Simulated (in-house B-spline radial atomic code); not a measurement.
**Es IV (Es3+): [Xe] (4f5/2)5 (4f7/2)8 5d10 (5f5/2)6 (5f7/2)4 6s2 6p6 (10g7/2)1 (an excited or competing configuration)**

Level of theory: Dirac-Hartree-Fock, average of the jj configuration, Fermi nucleus of rms radius 5.85048 fm; calculated with an all-electron radial atomic-structure program (B-spline basis).

Effective charges: Z_r = [3n² - l(l+1)]/(2<r>) from the radius, Z_e = n√(-2ε) from the energy, and Slater's rules. Values are occupation-weighted means over j. An effective charge above Z reflects the relativistic contraction of the inner shells.

```csv
shell,electrons,ε (eV),<r> (bohr),Z_r,Z_e,Slater
1s,2,-139540,0.0122,122.94,101.27,98.70
2s,2,-27083,0.0503,119.28,89.23,94.85
2p,6,-22460,0.04778,104.65,81.26,94.85
3s,2,-7144.8,0.1314,102.77,68.75,87.75
3p,6,-5846.6,0.1362,91.76,62.19,87.75
3d,10,-4605.5,0.1263,83.14,55.19,77.85
4s,2,-1994.8,0.283,84.79,48.43,71.25
4p,6,-1557.7,0.3047,75.48,42.80,71.25
4d,10,-1089.8,0.3173,66.17,35.80,59.85
4f,13,-650.12,0.3083,58.38,27.65,48.80
5s,2,-512.64,0.5779,64.89,30.69,42.20
5p,6,-367.32,0.6462,56.49,25.98,42.20
5d,10,-203.3,0.75,46.00,19.33,28.85
6s,2,-114.13,1.257,42.96,17.38,13.75
6p,6,-74.315,1.508,35.14,14.02,13.75
5f,10,-60.011,1.01,31.20,10.50,18.85
10g,1,-2.1854,34.82,4.02,4.01,-
```

The least bound orbital is 10g7/2 at -2.185 eV, and it is also the most diffuse (<r> = 34.82 bohr). The part-filled 4f shell lies below the filled 6p shell in orbital energy.

For the 1s electron the small component carries 15.1 % of the norm, the zero-frequency Breit interaction raises the level by 663.3 eV, self-energy by 475.5 eV, and vacuum polarisation lowers it by 132.9 eV.

Timing: the calculation behind this took 6 s on one thread (processor not recorded).
